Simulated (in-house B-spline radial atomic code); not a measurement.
Whole-atom quantities along the 9-electron series, configuration 1s2 2s2 2p1/2(2) 2p3/2(3). Breit and QED terms are first order and not part of the total energy; the density at the nucleus is averaged over the nuclear charge. Computed with an all-electron radial atomic-structure program (B-spline basis): Dirac-Hartree-Fock, jj configuration that fills j = l - 1/2 first, finite nuclei.

```
  ion   Z  E/Z² (Eh)  Σ<r²> (bohr²)  n(0)/Z³ (bohr⁻³)  Lamb diamagnetic shielding (ppm)  repulsion over attraction  Breit energy (eV)  self-energy (eV)  vacuum polarisation (eV)
Hg71+  80    -1.9531       0.034315            3.9712                           6257.74                   0.021898             417.19               489                   -98.215
Tl72+  81          ?              ?                 ?                                 ?                          ?                  ?                 ?                         ?
Pb73+  82    -1.9658       0.032242            4.3154                            6494.2                   0.021277             453.15            538.84                   -111.52
Bi74+  83    -1.9723       0.031264            4.5012                           6615.66                   0.020975                472            565.39                    -118.8
Po75+  84          ?              ?                 ?                                 ?                          ?                  ?                 ?                         ?
At76+  85    -1.9857       0.029414            4.9137                           6865.63                   0.020389             511.56            621.94                   -134.75
Rn77+  86    -1.9925       0.028539             5.075                           6993.79                   0.020105             532.26            652.03                   -143.34
Fr78+  87    -1.9995       0.027695            5.3105                           7125.05                   0.019825             553.66            683.42                   -152.61
Ra79+  88    -2.0066       0.026881            5.5491                           7258.94                   0.019551             575.74            716.19                   -162.43
Ac80+  89    -2.0139       0.026095            5.8426                           7396.04                    0.01928             598.55            750.39                   -172.97
Th81+  90    -2.0213       0.025337            6.0612                           7535.31                   0.019015             622.03            786.08                   -183.95
Pa82+  91          ?              ?                 ?                                 ?                          ?                  ?                 ?                         ?
 U83+  92    -2.0365       0.023897            6.6276                           7824.04                   0.018496             671.31            862.31                   -208.25
Np84+  93    -2.0444       0.023211            7.0395                           7974.48                   0.018241             697.21            903.04                   -221.89
Pu85+  94    -2.0524        0.02255            7.2856                           8126.63                   0.017993             723.81            945.65                   -235.82
Am86+  95    -2.0606       0.021909            7.6518                           8283.56                   0.017747             751.33            990.18                   -250.98
```

Fill in the row of Tl72+.

E/Z² (Eh): -1.9594; Σ<r²> (bohr²): 0.033259; n(0)/Z³ (bohr⁻³): 4.1409; Lamb diamagnetic shielding (ppm): 6374.93; repulsion over attraction: 0.021584; Breit energy (eV): 434.88; self-energy (eV): 513.39; vacuum polarisation (eV): -104.67.

Fill in the row of Po75+.

E/Z² (Eh): -1.979; Σ<r²> (bohr²): 0.030322; n(0)/Z³ (bohr⁻³): 4.6889; Lamb diamagnetic shielding (ppm): 6739.35; repulsion over attraction: 0.02068; Breit energy (eV): 491.46; self-energy (eV): 593.07; vacuum polarisation (eV): -126.51.

Fill in the row of Pa82+.

E/Z² (Eh): -2.0288; Σ<r²> (bohr²): 0.024604; n(0)/Z³ (bohr⁻³): 6.4108; Lamb diamagnetic shielding (ppm): 7678.76; repulsion over attraction: 0.018752; Breit energy (eV): 646.33; self-energy (eV): 823.36; vacuum polarisation (eV): -195.93.

With what power of Z does the column «Σ<r²> (bohr²)» change over this range?

A fit of the logarithm of its size against log Z from Z = 80 to 95 has slope -2.61. Unscreened non-relativistic hydrogenic orbitals would give -2.

Time and hardware: 16 timed runs behind this took 0.12 to 0.31 s of wall time each (median 0.18 s), on one thread (processor not recorded).
